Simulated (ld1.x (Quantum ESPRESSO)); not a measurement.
**Transferability test, TM potential for curium (Cm)**

curium, norm-conserving Troullier–Martins (Kleinman–Bylander form), made with ld1.x (Quantum ESPRESSO) 7.5 (PBE, scalar-relativistic). Core [Xe] 4f14 5d10, reference 5f7 6s2 6p6 6d1 7s0 7p0 (charge +2). Waves: 6p (bound): rc 2.25 bohr; 6d (bound): rc 2.55 bohr; 5f (bound): rc 1.20 bohr; 6s (bound): rc 1.55 bohr. Local part: the s channel. Core correction: none.

Energies are relative to the spin-unpolarised reference configuration 5f7 6s2 6p6 6d1 7s0 7p0; without spin polarisation the order of configurations can differ from experiment.

| valence configuration | charge | ΔE all-electron (eV) | error AE − PS (meV) |
| --- | --- | --- | --- |
| 5f7 6s2 6p6 6d1 7s2 7p0 | 0 | -19.973 | +230 |
| 5f7 6s2 6p6 6d1 7s1 7p0 | +1 | -12.832 | +148 |
| 5f7 6s2 6p6 6d0 7s0 7p0 | +3 | 18.737 | -14 |
| 5f6 6s2 6p6 6d0 7s0 7p0 | +4 | 57.086 | +103 |
| 5f7 6s2 6p6 6d2 7s1 7p0 | 0 | -17.398 | +111 |
| 5f6 6s2 6p6 6d2 7s1 7p0 | +1 | -6.008 | +202 |

Problem. What are ΔE and the potential's error for 5f7 6s2 6p6 6d1 7s0 7p1?

Solution. ΔE = -8.356 eV all-electron; the error (AE − PS) is +58 meV.

Levels in the configuration 5f6 6s2 6p6 6d2 7s1 7p0:

```json
{"level": "5f", "all-electron (eV)": "-17.145", "pseudo (eV)": "-17.106"}
{"level": "6s", "all-electron (eV)": "-65.874", "pseudo (eV)": "-65.770"}
{"level": "6p", "all-electron (eV)": "-34.918", "pseudo (eV)": "-34.858"}
{"level": "6d", "all-electron (eV)": "-8.960", "pseudo (eV)": "-8.865"}
{"level": "7s", "all-electron (eV)": "-10.508", "pseudo (eV)": "-10.664"}
```

The calculation behind this took 2.9 s on one thread (processor not recorded).
